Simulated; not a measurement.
Start from `C[CH](C)[Ga]([OH])[SH]` and change one atom or group to get `C[CH](C)[Ga]([OH])[CH](C)C`.

PBE0-D4/def2-TZVP geometries, multiplicity 1. Each molecule was computed in one conformer, which needn't be the lowest.

Scalar relativity is left out up to krypton.

| property | `C[CH](C)[Ga]([OH])[SH]` |
| --- | --- |
| HOMO energy (PBE/def2-TZVPP) / eV | -6.16 |
| LUMO energy (PBE0/def2-TZVPP) / eV | -0.44 |
| HOMO–LUMO gap (PBE/def2-TZVPP) / eV | 4.95 |
| size of the dipole moment (ωB97M-V/def2-TZVPP) / D | 2.70 |
| HOMO–LUMO gap (B3LYP/def2-TZVPP) / eV | 6.44 |
| size of the dipole moment (B3LYP/def2-TZVPP) / D | 2.69 |

Question: Give the same properties after the change, and the shifts. (Best estimate.)

Answer: Computed: 
```
                                          property  `C[CH](C)[Ga]([OH])[CH](C)C`  shift
                 HOMO energy (PBE/def2-TZVPP) / eV                         -5.58   0.58
                LUMO energy (PBE0/def2-TZVPP) / eV                         -0.37   0.07
               HOMO–LUMO gap (PBE/def2-TZVPP) / eV                          4.41  -0.54
size of the dipole moment (ωB97M-V/def2-TZVPP) / D                          1.93  -0.77
             HOMO–LUMO gap (B3LYP/def2-TZVPP) / eV                          5.89  -0.55
  size of the dipole moment (B3LYP/def2-TZVPP) / D                          1.91  -0.78
```

With PBE0 the HOMO rises by 0.67 eV and the LUMO rises by 0.07 eV, so the gap narrows by about 0.60 eV. PBE moves the HOMO by 0.58 eV and ωB97M-V by 0.73 eV. Dipoles are sizes alone; their direction can turn.

B3LYP here is the variant with VWN-RPA as its local correlation; programs differ in this.

Positive LUMOs are unbound, so they and the gaps depend on the basis.

Wall-clock times of runs on species here (15 to 23 atoms): B97M-V/def2-TZVPP single point, 6.5 s on one NVIDIA H100 GPU, with 4 threads; PBE0-D4/def2-TZVPP single point (2 runs), 3.7 to 9.5 s each on one NVIDIA H100 GPU, with 2 to 4 threads; wB97M-V/def2-TZVPP single point (2 runs), 7 to 16 s each on one NVIDIA H100 GPU, with 2 to 4 threads; PBE0-D4/def2-TZVP relaxation (2 runs), 61 to 91 s each on one NVIDIA H100 GPU, with 2 to 4 threads. The processor was AMD EPYC 7R13. The hosts and some GPUs were shared with other jobs. The program was a development build.
